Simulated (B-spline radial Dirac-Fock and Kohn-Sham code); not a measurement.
# Core and valence levels of Fm¹⁶⁺

System: Fm¹⁶⁺ in the configuration [Xe] 4f14 5d10 5f4 6s2; nuclear rms radius 5.8852 fm (A = 257).

Input of the calculation (task.json; shells as n, l, electrons):

```json
{"items": [{
  "Z": 100,
  "q": 16,
  "cfg": [[1, 0, 2], [2, 0, 2], [2, 1, 6], [3, 0, 2], [3, 1, 6], [3, 2, 10], [4, 0, 2], [4, 1, 6], [4, 2, 10], [4, 3, 14], [5, 0, 2], [5, 1, 6], [5, 2, 10], [5, 3, 4], [6, 0, 2]],
  "A": 257,
  "rrms": 5.8852,
  "do": ["binding"]
}]}
```

Run with: `python xray_run.py task.json out`

Model: multi-electron Dirac-Fock with separately optimised hole states, Breit and Lamb-shift corrections added in first order. Program: an atomic code on a B-spline grid. No correlation. Energies are counted from the vacuum level.

All terms are in eV, carry their sign (relaxation lowers the binding energy) and add up to the binding energy; ⟨r⟩ is the mean radius of the orbital in the initial state.

| subshell | −ε (Koopmans) | relaxation | Breit | self-energy | vacuum polarisation | binding energy | ⟨r⟩ (bohr) |
| --- | --- | --- | --- | --- | --- | --- | --- |
| K | 143357.6 | -105.96 | -645.20 | -483.79 | 137.63 | 142260.3 | 0.012 |
| L1 | 28130.7 | -60.45 | -83.95 | -84.05 | 23.43 | 27925.7 | 0.049 |
| L2 | 27195.6 | -67.01 | -139.23 | -11.21 | 3.76 | 26981.9 | 0.040 |
| L3 | 21343.9 | -58.98 | -68.95 | -7.83 | -0.66 | 21207.5 | 0.051 |
| M1 | 7620.1 | -31.78 | -17.31 | -19.74 | 5.56 | 7556.8 | 0.129 |
| M2 | 7191.6 | -33.64 | -28.98 | -3.17 | 0.99 | 7126.8 | 0.121 |
| M3 | 5801.7 | -29.28 | -13.45 | -2.15 | -0.21 | 5756.6 | 0.141 |
| M4 | 5141.0 | -33.30 | -12.43 | 1.16 | -0.24 | 5096.2 | 0.121 |
| M5 | 4875.8 | -31.93 | -8.29 | 0.52 | -0.22 | 4835.9 | 0.127 |
| N1 | 2316.8 | -12.46 | -4.27 | -5.42 | 1.54 | 2296.2 | 0.279 |
| N2 | 2116.9 | -12.74 | -7.22 | -0.76 | 0.26 | 2096.5 | 0.276 |
| N3 | 1734.4 | -10.60 | -2.90 | -0.50 | -0.08 | 1720.4 | 0.313 |
| N4 | 1421.0 | -11.05 | -2.32 | 0.37 | -0.08 | 1407.9 | 0.307 |
| N5 | 1352.7 | -10.46 | -1.29 | 0.21 | -0.08 | 1341.0 | 0.318 |
| N6 | 939.2 | -11.64 | -0.31 | 0.35 | -0.06 | 927.6 | 0.301 |
| N7 | 920.5 | -11.32 | 0.16 | 0.28 | -0.06 | 909.6 | 0.306 |
| O1 | 788.4 | -3.18 | -1.12 | -1.46 | 0.42 | 783.1 | 0.565 |
| O2 | 702.3 | -3.06 | -1.82 | -0.16 | 0.06 | 697.3 | 0.581 |
| O3 | 600.6 | -2.30 | -0.66 | -0.10 | -0.03 | 597.6 | 0.652 |
| O4 | 469.8 | -2.02 | -0.43 | 0.12 | -0.03 | 467.4 | 0.697 |
| O5 | 453.7 | -1.82 | -0.20 | 0.08 | -0.03 | 451.8 | 0.719 |
| O6,7 | 306.5 | -1.18 | 0.08 | 0.08 | -0.02 | 305.5 | 0.841 |
| P1 | 335.3 | -0.47 | -0.34 | -0.45 | 0.13 | 334.2 | 1.078 |

For the deepest level, K (1s), the Breit terms make up -0.454 % of the binding energy, QED -0.243 % and orbital relaxation -0.074 %.

Going to the tabulated ground configuration of the next ion removes an electron from O6,7 (5f), computed at 305.5 eV. NIST lists 326 ± 16 eV as the ionisation energy of this species (theoretical), +20.51 eV from the computed value. Where a p, d or f shell is open in either ion the computed value averages over both j values and all terms, while the table refers to the lowest levels; that difference holds spin-orbit splitting (largest in heavy or highly charged ions), term energies where several electrons share open shells, and correlation, and it can reach 10 % or more.
